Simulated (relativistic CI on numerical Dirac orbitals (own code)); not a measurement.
## Sensitivity of the levels of Og¹³⁺ to α and to the nuclear radius

Method of calculation: Dirac-Coulomb-Breit CI, orbitals from a KLI potential per configuration, derivatives by finite differences, unscaled Slater integrals, QED left out (own radial code, finite nucleus).

Configurations in the expansion (outside the closed core [Xe] 4f14 5d10 5f14 6p6): 6s2.6d5, 6s2.6d4.7s, 6s2.6d4.6f, 6s.6d6, 6d7, 6s2.6d3.7s2, 6s2.6d2.6f.7s2. Double excitations out of closed p, d and f shells are left out; levels of such configurations are missing from the list, as are those of other unlisted configurations, and high levels can miss mixing partners.

With x = (α/α₀)² − 1 an excitation energy changes as ω = ω₀ + qx; K = 2q/ω₀ is the relative enhancement. Terms are leading LS components, so labels can repeat. The field-shift factor is F = δν/δ⟨r²⟩ for the transition from the lowest level.

Lowest level 6s2.6d5 4P_5/2.

```
          Level  ω₀ (cm⁻¹)  q (cm⁻¹)     K  F (GHz/fm²)
 6s2.6d5 6S_5/2    50131.1     53830  2.15          108
 6s2.6d5 4G_7/2    66838.3     52300  1.56          113
 6s2.6d5 4D_3/2    67842.0     50720   1.5          132
6s2.6d5 2H_11/2    71081.7     54800  1.54         90.7
 6s2.6d5 4G_9/2    76157.1     54450  1.43          110
 6s2.6d5 4D_5/2    78670.4     51030   1.3          161
 6s2.6d5 4P_1/2    80816.2     44970  1.11          238
 6s2.6d5 2F_7/2    86119.0     52070  1.21          125
 6s2.6d5 2D_3/2   104020.4     52770  1.01          208
 6s2.6d5 6S_5/2   115879.0    102900  1.78          238
 6s2.6d5 4D_7/2   126925.9    105800  1.67          244
6s2.6d5 2I_11/2   130261.6    109800  1.69          205
 6s2.6d5 4G_9/2   131643.6    105000   1.6          242
 6s2.6d5 4D_1/2   133488.7     99050  1.48          319
 6s2.6d5 4P_3/2   137232.3    103600  1.51          278
 6s2.6d5 2F_5/2   138677.5    100600  1.45          293
6s2.6d5 2I_13/2   138820.8    110900   1.6          198
 6s2.6d5 2H_9/2   148568.4    107900  1.45          232
 6s2.6d5 2G_7/2   149458.8     97930  1.31          321
 6s2.6d5 4F_5/2   151426.9    102400  1.35          283
 6s2.6d5 2D_3/2   153722.4     98600  1.28          269
 6s2.6d5 4P_1/2   159319.3     95720   1.2          340
 6s2.6d5 2G_7/2   160842.1    100800  1.25          308
```

At this charge energies of transitions that change n are usually good to better than 1 %, and those within a shell (Δn = 0) to a few per cent. Terms inside the open d or f shell come out 10 to 20 % too wide with unscaled integrals. Levels and lines within the n = 5 or 6 shells can be off by up to 10 % or somewhat more, and those that change n by about 2 %, since core polarisation is missing.
